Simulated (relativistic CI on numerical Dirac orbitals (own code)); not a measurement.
# Energy levels of Th³⁴⁺

These numbers are calculated, not measured: Dirac-Coulomb-Breit CI, separate exchange-only KLI orbitals for each configuration, QED by a radiative potential, unscaled Slater integrals (own radial code, finite nucleus).

Configuration list (outside the closed core [Ar] 3d10): 4s²4p⁶4d¹⁰4f¹⁰, 4s²4p⁶4d¹⁰4f⁹5s, 4s²4p⁶4d⁹4f¹¹, 4s²4p⁶4d¹⁰4f⁸5s², 4s²4p⁶4d⁸4f¹², 4s²4p⁵4d¹⁰4f¹¹, 4s4p⁶4d¹⁰4f¹¹, 4s²4p⁴4d¹⁰4f¹², 4s²4p⁶4d¹⁰4f⁹6s, 4p⁶4d¹⁰4f¹², 4s4p⁶4d⁹4f¹², 4s4p⁵4d¹⁰4f¹². Levels of other configurations are missing.

The lowest level is 4s²4p⁶4d¹⁰4f¹⁰ ⁵I8, with 65 % of that term; Hund's rules for 4s²4p⁶4d¹⁰4f¹⁰ give ⁵I with J = 8, in agreement.

```tsv
No.	Configuration	Term	J	E (eV)	%	Landé g	Lifetime (s)	jj configuration (%)
1	4s²4p⁶4d¹⁰4f¹⁰	⁵I	8	0.0000	65	1.194		4f7/2^4 (90)
2	4s²4p⁶4d¹⁰4f¹⁰	³G	5	5.4804	47	1.186		4f7/2^4 (93)
3	4s²4p⁶4d¹⁰4f¹⁰	³D	2	6.4322	30	1.207		4f7/2^4 (97)
4	4s²4p⁶4d¹⁰4f¹⁰	³H	6	8.1407	46	1.157	5.83e-02	4f7/2^4 (74)
5	4s²4p⁶4d¹⁰4f¹⁰	⁵I	7	9.1111	83	1.146	6.73e-05	4f5/2^5 4f7/2^5 (93)
6	4s²4p⁶4d¹⁰4f¹⁰	³F	4	9.8535	46	1.199	4.55e-01	4f7/2^4 (83)
7	4s²4p⁶4d¹⁰4f¹⁰	³F	4	10.7830	33	1.079	1.03e-02	4f7/2^4 (82)
8	4s²4p⁶4d¹⁰4f¹⁰	⁵I	8	12.9568	29	1.094	8.06e-05	4f5/2^5 4f7/2^5 (83)
9	4s²4p⁶4d¹⁰4f¹⁰	⁵S	2	13.6875	26	1.357	1.02e-03	4f7/2^4 (54)
10	4s²4p⁶4d¹⁰4f¹⁰	⁵F	5	13.9051	33	1.110	1.40e-04	4f5/2^5 4f7/2^5 (88)
11	4s²4p⁶4d¹⁰4f¹⁰	³G	4	14.6421	35	1.065	8.33e-05	4f5/2^5 4f7/2^5 (93)
12	4s²4p⁶4d¹⁰4f¹⁰	⁵G	6	14.8304	53	1.213	1.74e-04	4f5/2^5 4f7/2^5 (75)
13	4s²4p⁶4d¹⁰4f¹⁰	⁵F	3	15.5444	52	1.229	1.56e-04	4f5/2^5 4f7/2^5 (95)
14	4s²4p⁶4d¹⁰4f¹⁰	³D	1	15.7028	51	0.510	9.99e-05	4f5/2^5 4f7/2^5 (98)
15	4s²4p⁶4d¹⁰4f¹⁰	³F	2	16.4185	41	1.097	1.34e-04	4f5/2^5 4f7/2^5 (80)
16	4s²4p⁶4d¹⁰4f¹⁰	³L	9	16.5468	82	1.088	6.33e-04	4f5/2^5 4f7/2^5 (99)
17	4s²4p⁶4d¹⁰4f¹⁰	⁵G	5	16.9140	45	1.244	1.22e-04	4f5/2^5 4f7/2^5 (83)
18	4s²4p⁶4d¹⁰4f¹⁰	³I	7	17.7773	38	1.045	2.34e-04	4f5/2^5 4f7/2^5 (87)
19	4s²4p⁶4d¹⁰4f¹⁰	⁵D	4	18.5370	30	1.110	1.36e-04	4f5/2^5 4f7/2^5 (74)
20	4s²4p⁶4d¹⁰4f¹⁰	³F	3	18.6496	40	1.046	1.04e-04	4f5/2^5 4f7/2^5 (94)
21	4s²4p⁶4d¹⁰4f¹⁰	³M	10	19.2186	89	1.084	2.55e-02	4f5/2^5 4f7/2^5 (95)
22	4s²4p⁶4d¹⁰4f¹⁰	³K	6	20.1499	32	1.004	1.47e-04	4f5/2^5 4f7/2^5 (77)
23	4s²4p⁶4d¹⁰4f¹⁰	³P	0	20.9501	62		6.59e-03	4f7/2^4 (57)
24	4s²4p⁶4d¹⁰4f¹⁰	¹H	5	20.9867	26	0.999	1.40e-04	4f5/2^5 4f7/2^5 (81)
25	4s²4p⁶4d¹⁰4f¹⁰	⁵D	3	21.2509	36	1.263	1.24e-04	4f5/2^5 4f7/2^5 (88)
26	4s²4p⁶4d¹⁰4f¹⁰	³H	6	21.6449	38	1.110	3.94e-05	4f5/2^4 4f7/2^6 (70)
27	4s²4p⁶4d¹⁰4f¹⁰	¹G	4	22.4184	35	0.975	4.03e-04	4f5/2^5 4f7/2^5 (89)
28	4s²4p⁶4d¹⁰4f¹⁰	³P	2	22.5259	28	1.191	1.95e-04	4f5/2^5 4f7/2^5 (64)
29	4s²4p⁶4d¹⁰4f¹⁰	¹L	8	22.7153	42	1.020	7.46e-04	4f5/2^5 4f7/2^5 (76)
30	4s²4p⁶4d¹⁰4f¹⁰	³I	6	22.7161	35	1.042	1.26e-04	4f5/2^5 4f7/2^5 (72)
31	4s²4p⁶4d¹⁰4f¹⁰	⁵G	5	23.8340	28	1.111	5.01e-05	4f5/2^4 4f7/2^6 (76)
32	4s²4p⁶4d¹⁰4f¹⁰	¹K	7	24.1358	45	1.039	1.35e-04	4f5/2^5 4f7/2^5 (63)
33	4s²4p⁶4d¹⁰4f¹⁰	³P	1	24.1523	56	1.277	8.99e-05	4f5/2^5 4f7/2^5 (64)
34	4s²4p⁶4d¹⁰4f¹⁰	³F	2	24.8264	62	0.811	1.45e-04	4f5/2^5 4f7/2^5 (67)
35	4s²4p⁶4d¹⁰4f¹⁰	³G	3	24.9348	40	0.955	8.16e-05	4f5/2^4 4f7/2^6 (55)
36	4s²4p⁶4d¹⁰4f¹⁰	¹G	4	25.0798	27	1.034	4.50e-05	4f5/2^4 4f7/2^6 (64)
37	4s²4p⁶4d¹⁰4f¹⁰	⁵F	2	25.3926	49	1.013	5.37e-05	4f5/2^4 4f7/2^6 (85)
38	4s²4p⁶4d¹⁰4f¹⁰	³K	8	25.7350	35	1.020	4.77e-05	4f5/2^4 4f7/2^6 (92)
39	4s²4p⁶4d¹⁰4f¹⁰	¹G	4	26.3586	28	1.031	8.02e-05	4f5/2^5 4f7/2^5 (58)
40	4s²4p⁶4d¹⁰4f¹⁰	³I	7	26.6752	47	1.039	6.70e-05	4f5/2^4 4f7/2^6 (66)
41	4s²4p⁶4d¹⁰4f¹⁰	³G	3	27.1686	34	1.020	6.99e-05	4f5/2^4 4f7/2^6 (57)
42	4s²4p⁶4d¹⁰4f¹⁰	⁵S	2	27.3866	24	1.169	4.67e-05	4f5/2^4 4f7/2^6 (90)
43	4s²4p⁶4d¹⁰4f¹⁰	³H	5	27.4081	54	1.044	1.24e-04	4f5/2^5 4f7/2^5 (82)
44	4s²4p⁶4d¹⁰4f¹⁰	⁵D	1	27.4387	42	1.122	7.87e-05	4f5/2^4 4f7/2^6 (67)
45	4s²4p⁶4d¹⁰4f¹⁰	⁵G	4	27.4984	58	1.176	3.84e-05	4f5/2^4 4f7/2^6 (92)
46	4s²4p⁶4d¹⁰4f¹⁰	³M	9	28.3038	82	1.024	8.67e-05	4f5/2^4 4f7/2^6 (99)
47	4s²4p⁶4d¹⁰4f¹⁰	³G	4	28.3241	31	1.135	7.34e-05	4f5/2^4 4f7/2^6 (73)
48	4s²4p⁶4d¹⁰4f¹⁰	³P	0	28.6239	69		1.16e-04	4f5/2^4 4f7/2^6 (87)
49	4s²4p⁶4d¹⁰4f¹⁰	³K	6	28.6778	49	1.000	7.70e-05	4f5/2^4 4f7/2^6 (78)
50	4s²4p⁶4d¹⁰4f¹⁰	⁵D	3	30.2030	46	1.213	8.31e-05	4f5/2^4 4f7/2^6 (87)
51	4s²4p⁶4d¹⁰4f¹⁰	³F	2	30.3004	38	0.946	6.82e-05	4f5/2^4 4f7/2^6 (76)
52	4s²4p⁶4d¹⁰4f¹⁰	³K	7	30.7674	50	0.980	1.02e-04	4f5/2^4 4f7/2^6 (69)
53	4s²4p⁶4d¹⁰4f¹⁰	³I	5	30.8001	44	0.987	7.25e-05	4f5/2^4 4f7/2^6 (87)
54	4s²4p⁶4d¹⁰4f¹⁰	³K	8	31.0306	43	1.051	1.21e-04	4f5/2^4 4f7/2^6 (75)
55	4s²4p⁶4d¹⁰4f¹⁰	³F	4	31.9429	44	1.042	7.96e-05	4f5/2^4 4f7/2^6 (58)
56	4s²4p⁶4d¹⁰4f¹⁰	³I	6	32.2009	57	1.059	7.83e-05	4f5/2^4 4f7/2^6 (76)
57	4s²4p⁶4d¹⁰4f¹⁰	³H	5	32.4493	46	1.058	4.13e-05	4f5/2^4 4f7/2^6 (58)
58	4s²4p⁶4d¹⁰4f¹⁰	³G	3	33.1926	49	0.938	7.39e-05	4f5/2^4 4f7/2^6 (53)
59	4s²4p⁶4d¹⁰4f¹⁰	⁵D	2	33.6167	37	1.314	3.53e-05	4f5/2^4 4f7/2^6 (86)
60	4s²4p⁶4d¹⁰4f¹⁰	³G	4	33.8800	38	1.033	1.07e-04	4f5/2^4 4f7/2^6 (53)
61	4s²4p⁶4d¹⁰4f¹⁰	¹I	6	33.8993	47	1.017	3.32e-04	4f5/2^5 4f7/2^5 (63)
62	4s²4p⁶4d¹⁰4f¹⁰	¹N	10	34.3896	89	1.006	1.41e-04	4f5/2^4 4f7/2^6 (95)
63	4s²4p⁶4d¹⁰4f¹⁰	³D	2	35.0350	38	1.015	1.22e-04	4f5/2^5 4f7/2^5 (46)
64	4s²4p⁶4d¹⁰4f¹⁰	¹L	8	35.1778	38	0.995	1.02e-04	4f5/2^4 4f7/2^6 (73)
65	4s²4p⁶4d¹⁰4f¹⁰	³H	5	35.2174	52	1.057	3.02e-05	4f5/2^3 4f7/2^7 (49)
66	4s²4p⁶4d¹⁰4f¹⁰	³F	3	35.3302	52	1.006	8.19e-05	4f5/2^5 4f7/2^5 (57)
67	4s²4p⁶4d¹⁰4f¹⁰	³K	6	35.8652	53	0.997	4.92e-05	4f5/2^4 4f7/2^6 (92)
68	4s²4p⁶4d¹⁰4f¹⁰	³H	4	36.0122	37	0.952	6.07e-05	4f5/2^4 4f7/2^6 (73)
69	4s²4p⁶4d¹⁰4f¹⁰	³D	1	36.1352	53	0.552	3.82e-05	4f5/2^3 4f7/2^7 (81)
70	4s²4p⁶4d¹⁰4f¹⁰	³H	4	37.1553	30	1.016	3.19e-05	4f5/2^3 4f7/2^7 (54)
```

Energies count from the lowest computed level; lifetimes are radiative, by E1, M1, E2, M2 decay to levels of this space only; some are left blank where a channel outside the calculation adds to the decay or the decay crosses a small, uncertain gap. Filled j subshells are mostly left out of the jj labels.

The mean weight of the leading LS term, summed over parents, in these 70 levels is 45 %, and that of the leading jj configuration (from the same eigenvectors) 77 %, so jj coupling describes them better and the LS labels are nominal.

At this charge energies of transitions that change n are usually good to better than 1 %, and those within a shell (Δn = 0) to a few per cent. Terms inside the open d or f shell come out 10 to 20 % too wide with unscaled integrals.

LS names give the leading component of a level, which can be under half, so a name can repeat, a term be missing and a line seem to break the LS rules.

Run time: the run behind this took 1.2 s of wall time on one thread (processor not recorded).
